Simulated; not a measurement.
Program: an electronic-structure code.

Input:

```yaml
crystal:
  periodic: [false, false, false]
  atoms:
    - { symbol: Ta, position_ang: [0.180594, 0.118378, 0.078375] }
    - { symbol: F, position_ang: [1.579645, -1.125265, -0.101801] }
    - { symbol: F, position_ang: [0.640746, 0.438907, 1.848484] }
    - { symbol: Cl, position_ang: [0.203144, 0.138342, -2.508023] }
    - { symbol: Cl, position_ang: [-1.374707, 1.913075, 0.043499] }
    - { symbol: O, position_ang: [-1.117082, -1.170232, 0.204488] }
    - { symbol: H, position_ang: [-1.82712, -1.789669, 0.164337] }
    - { symbol: O, position_ang: [1.644642, 1.539294, -0.512138] }
    - { symbol: Al, position_ang: [1.934433, 1.743617, -2.338294] }
    - { symbol: H, position_ang: [3.283821, 1.086931, -2.797953] }
    - { symbol: H, position_ang: [1.408271, 3.131243, -2.850305] }
    - { symbol: H, position_ang: [2.072114, 2.082579, 0.14013] }
basis:
  gaussian: { orbitals: def2-SVP }
hamiltonian:
  xc: hf
neb:
  order_check: false
  images: 7
  f_tol: 0.05
  max_iterations: 8
  final_atoms:
    - { symbol: Ta, position_ang: [0.180594, 0.118378, 0.078375] }
    - { symbol: F, position_ang: [1.579645, -1.125265, -0.101801] }
    - { symbol: F, position_ang: [0.640746, 0.438907, 1.848484] }
    - { symbol: Cl, position_ang: [0.203144, 0.138342, -2.508023] }
    - { symbol: Cl, position_ang: [-1.374707, 1.913075, 0.043499] }
    - { symbol: O, position_ang: [-1.117082, -1.170232, 0.204488] }
    - { symbol: H, position_ang: [-1.82712, -1.789669, 0.164337] }
    - { symbol: O, position_ang: [1.644642, 1.539294, -0.512138] }
    - { symbol: Al, position_ang: [1.934433, 1.743617, -2.338294] }
    - { symbol: H, position_ang: [3.283821, 1.086931, -2.797953] }
    - { symbol: H, position_ang: [1.408271, 3.131243, -2.850305] }
    - { symbol: H, position_ang: [2.072114, 2.082579, 0.14013] }
  initial_path: idpp
```

Run as:

```bash
$ dft run input.yaml --threads 4 --pin off --max-ram 5120MiB --backend cpu --events-out ev --progress --plain --runs-dir out
```

Question: Does this input run?

Answer: The program refused the input.

```
Error: invalid value for `neb.final_atoms`: is identical to crystal.atoms — the two endpoints must differ for a path to exist
```

The run behind this (12 atoms in its input) lasted 0.03 s of wall time on 4 threads of Arm Neoverse V1. The host was shared with other jobs. The program was a development build.
